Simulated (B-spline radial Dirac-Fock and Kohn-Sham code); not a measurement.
## X-ray scattering factor of Zr³⁴⁺

System: Zr³⁴⁺, [He] 2s2 2p2.

Model: Dirac-Fock densities. Program: a radial atomic solver. f₀ is the Fourier transform of the spherical electron density, S the Waller-Hartree incoherent function, and s = sin θ/λ.

```tsv
s (Å⁻¹)	f₀	S
0	6.000	0.000
0.09	5.994	0.009
0.12	5.989	0.016
0.14	5.985	0.022
0.17	5.978	0.032
0.21	5.967	0.048
0.26	5.950	0.074
0.32	5.924	0.112
0.4	5.882	0.173
0.49	5.825	0.256
0.6	5.740	0.378
0.74	5.612	0.560
0.91	5.427	0.814
1.11	5.178	1.147
1.37	4.816	1.606
1.68	4.354	2.152
2.07	3.773	2.773
2.54	3.135	3.377
3.12	2.501	3.901
3.83	1.968	4.309
4.71	1.585	4.631
5.79	1.336	4.923
7.12	1.140	5.220
```

f₀ starts at the number of electrons, 6, and has fallen to half at s ≈ 2.66 Å⁻¹. The sum of ⟨r²⟩ over the electrons is 0.1012 bohr².

Values without a named source are computed, but for edge energies of neutral atoms, which are taken from tables.
